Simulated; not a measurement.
A set of 12 reactions (ligand exchange), with CCSD(T)/CBS values in kJ/mol:

```csv
reaction,ΔE
`[CH3][GeH2][BH][AlH2]` + `C[Si](O)(F)F` → `C[Si](F)(F)[O][AlH2]` + `[BH2][GeH2][CH3]`,-180.7
`[CH3][GeH2][B](O)O` + HI → `[CH3][GeH2][I]` + `OBO`,-114.0
`C=[C]([AlH2])S` + `N[SiH2]O[SiH3]` → `[AlH2][NH][SiH2]O[SiH3]` + `C=CS`,-89.0
`[CH3][GeH]([SiH3])[SH]` + H–F → `[CH3][GeH]([F])[SH]` + SiH₄,-51.3
`[Cl][GeH2][NH][SiH](Cl)Cl` + `[OH][GeH3]` → `Cl[SiH](Cl)[O][GeH3]` + `[NH2][GeH2][Cl]`,-60.3
`B[SiH](O)[SiH3]` + `OC(F)F` → `FC(F)O[SiH3]` + `B[SiH2]O`,-76.7
`N[SiH](N)O[SiH3]` + `[OH][Sn]([F])([F])[F]` → `[F][Sn]([F])([F])[O][SiH3]` + `N[SiH](N)O`,6.1
`C[SiH2][Se]C=O` + `O[SiH3]` → `C[SiH2]O[SiH3]` + `O=C[SeH]`,-45.9
`CN(C)[Si]O` + NH₃ → `N[Si]O` + `CNC`,8.4
`OB[Si](F)([SiH3])Cl` + `OBF` → `OBOBF` + `F[SiH]([SiH3])Cl`,-131.7
`NB(O)O[SiH3]` + `BO` → `BO[SiH3]` + `NB(O)O`,10.1
`N=CS[CH2][AlH2]` + `F/C=C\S` → `F/C=C/[S][AlH2]` + `CSC=N`,-102.3
```

Gas-phase electronic energies from the program, PBE0-D4/def2-TZVP geometries. CBS: MP2 limit from def2 TZ/QZ plus the TZ coupled-cluster correction, frozen cores. This one scheme is used for every species. Double bonds are as drawn, so ΔE can hold a change between cis and trans. DFT in def2-TZVPP. B3LYP here is the variant with VWN-RPA as its local correlation; programs differ in this. def2 core potentials past Kr. For Ge, I, Se, Sn outer-core shells are correlated without core-valence functions, which leaves a few kJ/mol of doubt a bond. Scalar relativity is left out up to krypton. Each species was taken in one conformer, which may not be the lowest. Close contacts that the SMILES don't draw, and that count in the energies: Al···S 2.51 Å in `N=CS[CH2][AlH2]`.

(1) Give the mean, mean absolute and largest difference (level minus CCSD(T)/CBS, kJ/mol) for: PBE-D4, r2SCAN-D4, PBE0-D4, B3LYP-D4, ωB97M-V, B2PLYP, r2SCAN, HF/def2-TZVPP, MP2/def2-TZVPP, SCS-MP2/def2-TZVPP, CCSD(T)/def2-TZVPP, HF/def2-QZVPP, SCS-MP2/def2-QZVPP, CCSD/CBS(def2). (Estimate.)

The largest T1 diagnostic in the set is 0.015, for `[OH][Sn]([F])([F])[F]` (customary mark 0.02).

CCSD(T)/CBS is a level of theory with its own doubt, and the functionals carry their triple-zeta basis error, so these figures describe this set and don't rank the functionals.

## Answers

(1) Computed: 
```
             level   mean  mean absolute  largest
            PBE-D4   10.2           10.2     30.0
         r2SCAN-D4    0.9            3.1     10.1
           PBE0-D4    5.9            6.4     21.4
          B3LYP-D4   -0.5            2.9     -8.3
           ωB97M-V   -2.0            2.8    -11.5
            B2PLYP   -4.2            4.6    -16.0
            r2SCAN    0.2            3.4    -10.9
     HF/def2-TZVPP  -17.8           17.8    -36.2
    MP2/def2-TZVPP   -2.5            3.5     -8.8
SCS-MP2/def2-TZVPP   -5.3            5.4    -13.7
CCSD(T)/def2-TZVPP   -0.1            1.9      6.4
     HF/def2-QZVPP  -19.0           19.0    -38.6
SCS-MP2/def2-QZVPP   -5.7            5.7    -13.4
    CCSD/CBS(def2)   -2.5            2.5     -5.1
```

Wall-clock times of runs on species here (2 to 13 atoms): PBE-D4/def2-TZVPP single point (48 runs), 0.2 to 6 s each on 2 to 8 threads, plus one NVIDIA H100 GPU for 2 of the runs; B3LYP-D4/def2-TZVPP single point (48 runs), 0.25 to 11 s each on 2 to 8 threads, plus one NVIDIA H100 GPU for 2 of the runs; B97M-V/def2-TZVPP single point (38 runs), 0.45 to 16 s each on 2 to 8 threads; MP2/def2-QZVPP single point (36 runs), 3.1 to 37 s each on 2 to 8 threads, plus one NVIDIA H100 GPU for 2 of the runs; PBE0-D4/def2-TZVP relaxation (48 runs), 0.76 s to 1.8 min each on 2 to 8 threads, plus one NVIDIA H100 GPU for 2 of the runs; PBE0-D4/def2-TZVP vibrational analysis (38 runs), 1.2 s to 6.1 min each on 2 to 8 threads. They ran on various AMD EPYC, Arm Neoverse and Intel Xeon processors (where recorded). Some hosts and some GPUs were shared, so the times are rough. The program was a development build.
